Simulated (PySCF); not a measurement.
**Question.** What does the PBE0-D3(BJ)/def2-SVP structure of `C=CC(C=C)[AsH]CC` look like in three dimensions?

**Answer.** 
Z-matrix in Å and degrees, rows numbered from 1:
```
C 
C   1  1.3342
C   2  1.4942  1  125.58
C   3  1.4879  2  113.03  1   133.18
C   4  1.3363  3  125.66  2  -134.94
As  3  2.0254  2  107.25  1  -103.71
C   6  1.9748  3   99.16  2  -175.95
C   7  1.5203  6  112.07  3   162.48
H   1  1.0950  2  121.89  3    -1.10
H   1  1.0925  2  121.13  3   178.82
H   2  1.0983  1  118.93  3  -179.15
H   3  1.1028  2  110.18  1     8.74
H   4  1.0980  3  115.35  2    46.11
H   5  1.0950  4  121.55  3     1.55
H   5  1.0927  4  121.29  3  -178.91
H   6  1.5317  3   94.29  2   -79.94
H   7  1.1006  6  109.12  3    38.42
H   7  1.1027  6  105.90  3   -76.67
H   8  1.1016  7  111.41  6   -64.01
H   8  1.1018  7  112.06  6    56.39
H   8  1.1020  7  111.01  6   176.45
```

The As–C distances run from 1.975 Å (As6–C7, drawn single) to 2.025 Å (C3–As6, drawn single), a spread of 0.050 Å. As6 (arsenic bonded to 2 C and H) is pyramidal (angles 99.2°, 95.2° and 94.3°, sum 288.7°, 0.92 Å off the plane of its three neighbours). The C–C distances run from 1.334 Å (C1=C2, drawn double) to 1.520 Å (C7–C8, drawn single), a spread of 0.186 Å. Of the pairs four or more bonds apart, C4···H17 is among the closest relative to their van der Waals radii: 2.69 Å, 93 % of the sum of Bondi's values.

Level of theory: PySCF 2.14.0, PBE0-D3(BJ)/def2-SVP geometry optimisation, gas phase.

Point group: C1 (no symmetry element, even within 0.4 Å). Not checked by PBE0-D3(BJ)/def2-SVP frequencies. The numbers are those of one conformer (C1–C2–C3–C4 133°, C2–C3–C4–C5 -135°, C2–C3–As6–C7 -176°, C3–As6–C7–C8 162°).

The run took 81 s wall on an Intel Xeon 6975P-C with one thread, shared host with 192 logical CPUs at a one-minute load of 20, and the process peaked at 0.95 GiB of memory. That covers the optimisation of the geometry.
